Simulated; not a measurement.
Removing an electron: Ce(OMe)3 (C₃H₉CeO₃). Charge 0, multiplicity 2. Geometry: PBE-D4/def2-SVP. Gas phase; energy differences of separate SCF runs; the oxidised species is a singlet (the triplet lies 1.40 eV higher at PBE0-D4/def2-TZVP).

```tsv
atom	x (Å)	y (Å)	z (Å)
Ce1	-0.7054	-0.6750	0.8981
O2	-0.3791	1.2769	1.6480
C3	-0.0188	2.5999	1.8838
H4	0.6077	2.7071	2.8040
H5	-0.9108	3.2596	2.0239
H6	0.5725	3.0349	1.0404
O7	1.1527	-1.6228	0.5630
C8	2.4026	-2.0581	0.1359
H9	2.7004	-3.0161	0.6297
H10	3.2089	-1.3173	0.3629
H11	2.4328	-2.2432	-0.9666
O12	-1.7575	-0.5760	-0.9313
C13	-2.2207	-0.3846	-2.2282
H14	-2.9823	0.4319	-2.2882
H15	-2.7043	-1.3054	-2.6399
H16	-1.3988	-0.1119	-2.9355
```

In the def2 sets Ce takes a core potential; there is no spin–orbit coupling. With an open 4f shell the SCF may have ended on a state above the lowest. No other spin state of charge 0 was run.

(1) Estimate orbital energies and vertical ionisation energies at: PBE-D4/def2-TZVP; PBE0-D4/def2-TZVP; ωB97M-V/def2-TZVP.

Answers

(1) 
| level | −HOMO (eV) | vertical IE (eV) | −LUMO (eV) | HOMO–LUMO gap (eV) |
| --- | --- | --- | --- | --- |
| PBE-D4/def2-TZVP | 2.41 | 6.10 | 1.98 | 0.43 |
| PBE0-D4/def2-TZVP | 5.25 | 7.24 | 1.20 | 4.06 |
| ωB97M-V/def2-TZVP | 7.81 | 7.40 | 0.40 | 7.41 |

  HOMO and LUMO are the levels of the spin that leaves or enters (xTB has no such levels and no spin-polarisation term). Other spin states of the ions may lie lower, which would lower the ionisation energy or raise the affinity.

Wall times with 16 atoms in the input: PBE-D4/def2-TZVP single point (2 runs), 7 to 43 s each; PBE0-D4/def2-TZVP single point (2 runs), 14 s to 1.9 min each; wB97M-V/def2-TZVP single point (2 runs), 28 s to 4.8 min each. They ran on 4 threads of Intel Xeon Platinum 8375C. Launch command: `dft run in.yaml --threads 4 --pin off --events-out ev --progress --plain --max-ram 6963MiB`. This isn't a like-for-like benchmark. The hosts were shared, so the times are rough. The program was a development build.
